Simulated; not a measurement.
C3H3BN2 (`CB(C#N)C#N`). Total charge 0; spin multiplicity 1.

Cartesian coordinates in Å:
```
C 0.816 0.687 0.575
B -0.234 -0.208 -0.117
C -1.682 0.256 -0.305
N -2.764 0.633 -0.426
C 0.136 -1.577 -0.696
N 0.447 -2.604 -1.117
H 1.256 1.302 -0.228
H 0.386 1.385 1.294
H 1.640 0.127 1.019
```

Task: List the harmonic frequencies (cm⁻¹, unscaled) at PBE0-D4/def2-TZVP. (Estimate.)

Result: Computed: 75, 121, 175, 199, 290, 436, 490, 532, 616, 821, 844, 1156, 1163, 1320, 1417, 1454, 2340, 2346, 3008, 3110, 3168.

Task: Is this a minimum?

Result: Yes, all 21 modes are real.

Task: Give the ideal-gas thermochemistry at 298.15 K and 1 bar (rigid rotor, harmonic oscillator; point group Cs, symmetry number 1).

Result: Zero-point energy 150.0 kJ/mol; H(298) − E = 170.8 kJ/mol; entropy 343.5 J/(mol·K), of which translation 163.2, rotation 112.9, vibration 67.5; G(298) − E = 68.4 kJ/mol. Modes under 100 cm⁻¹ are hindered rotations or soft bends, so the harmonic entropy is rough.

Task: Rotational constants (cm⁻¹)?

Result: 0.1766, 0.0873, 0.05905.

Wall-clock times of runs on this molecule (9 atoms): PBE0-D4/def2-TZVP relaxation, 56 s; PBE0-D4/def2-TZVP vibrational analysis, 3.6 min. They ran on 2 threads (processor not recorded). The program was a development build.
